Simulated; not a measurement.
A set of 12 reactions (group exchange), with CCSD(T)/CBS values in kJ/mol:

| reaction | ΔE |
| --- | --- |
| `N#C[Si](F)(F)C#N` + CH₄ → `C[Si](F)(F)C#N` + `C#N` | 2.4 |
| `C[O][Ga]([SH])[O]C` + `CC1=CB1` → `CC1=C(C)B1` + `C[O][Ga]([OH])[SH]` | -81.2 |
| `OBO` + `C=C[Te][SiH2]C` → `C[SiH2][Te]B(O)O` + `C=C` | -69.0 |
| `C=[C](Cl)[AlH][F]` + CH₄ → `C=[C](Cl)[AlH][CH3]` + H–F | 191.1 |
| `OB(F)C1=CO1` + `[SnH4]` → `[SnH3][C]1=CO1` + `OBF` | 22.5 |
| `[SiH3][GeH2][GeH2][GeH3]` + `[GeH3][GeH3]` → `[GeH3][GeH2][GeH2][GeH2][GeH3]` + SiH₄ | -25.5 |
| `C/N=C(\N)O` + CH₄ → `C/N=C(\C)N` + H₂O | 14.9 |
| `CCC[SiH2]Cl` + `CO[SiH](O)Cl` → `O[SiH](Cl)O[SiH2]Cl` + `CCCC` | -176.9 |
| `BBCl` + CH₃SH → `SCBCl` + BH₃ | -12.7 |
| `CC[SiH](F)[AlH2]` + `CN[SiH2]N` → `N[SiH2]N[CH2][AlH2]` + `CC[SiH2]F` | 5.2 |
| `CO[SiH2]S[SiH2]O` + `COCF` → `O[SiH2]S[SiH3]` + `COC(F)OC` | 131.5 |
| `C=C([BH][AlH2])OC` + `CC(N)F` → `CC(F)[BH][AlH2]` + `C=C(N)OC` | 0.4 |

Computed with an electronic-structure code on PBE0-D4/def2-TZVP structures; ΔE is electronic, products minus reactants. CBS: MP2 limit from def2 TZ/QZ plus the TZ coupled-cluster correction, frozen cores. This one scheme is used for every species. Double bonds are as drawn, so ΔE can hold a change between cis and trans. Functionals use def2-TZVPP. def2 core potentials past Kr. For Ga, Ge, Sn, Te outer-core shells are correlated without core-valence functions, which leaves a few kJ/mol of doubt a bond. Scalar relativity is left out up to krypton. Each species was taken in one conformer, which may not be the lowest. Close contacts that the SMILES don't draw, and that count in the energies: Al···F 2.07 Å in `CC(F)[BH][AlH2]`.

**Question.** Give the mean, mean absolute and largest difference (level minus CCSD(T)/CBS, kJ/mol) for: PBE-D4, ωB97X-V, ωB97M-V, B2PLYP, PBE, PBE0, MP2/def2-TZVPP, SCS-MP2/def2-TZVPP, CCSD/def2-TZVPP, CCSD(T)/def2-TZVPP, HF/def2-QZVPP, MP2/def2-QZVPP, SCS-MP2/def2-QZVPP, CCSD/CBS(def2). (An estimate is asked.)

**Answer.** Computed: 
```csv
level,mean,mean absolute,largest
PBE-D4,5.6,8.3,20.8
ωB97X-V,2.7,6.1,15.9
ωB97M-V,0.9,5.4,16.9
B2PLYP,4.0,4.7,12.7
PBE,6.9,9.7,21.6
PBE0,4.6,8.6,22.7
MP2/def2-TZVPP,-0.6,4.6,8.2
SCS-MP2/def2-TZVPP,1.3,4.3,7.2
CCSD/def2-TZVPP,1.3,2.6,8.0
CCSD(T)/def2-TZVPP,1.1,2.5,5.8
HF/def2-QZVPP,3.7,8.6,22.4
MP2/def2-QZVPP,-1.1,4.3,-7.9
SCS-MP2/def2-QZVPP,0.8,3.6,7.1
CCSD/CBS(def2),0.3,1.5,4.2
```

The largest T1 diagnostic in the set is 0.026, for `[SnH3][C]1=CO1` (customary mark 0.02).

CCSD(T)/CBS is a level of theory with its own doubt, and the functionals carry their triple-zeta basis error, so these figures describe this set and don't rank the functionals.

Wall times of runs on species here (2 to 17 atoms): PBE-D4/def2-TZVPP single point (46 runs), 0.2 to 8.1 s each on 2 to 6 threads, plus one NVIDIA H100 GPU for 8 of the runs; wB97X-V/def2-TZVPP single point (46 runs), 0.4 to 20 s each on 2 to 6 threads, plus one NVIDIA H100 GPU for 8 of the runs; MP2/def2-QZVPP single point (33 runs), 3.2 to 54 s each on 2 to 6 threads, plus one NVIDIA H100 GPU for 11 of the runs; PBE0-D4/def2-TZVP vibrational analysis (29 runs), 0.8 s to 3.9 min each on 2 to 4 threads, plus one NVIDIA H100 GPU for 3 of the runs. They ran on various AMD EPYC, Arm Neoverse and Intel Xeon processors (where recorded). Some hosts and some GPUs were shared, so the times are rough. The program was a development build.
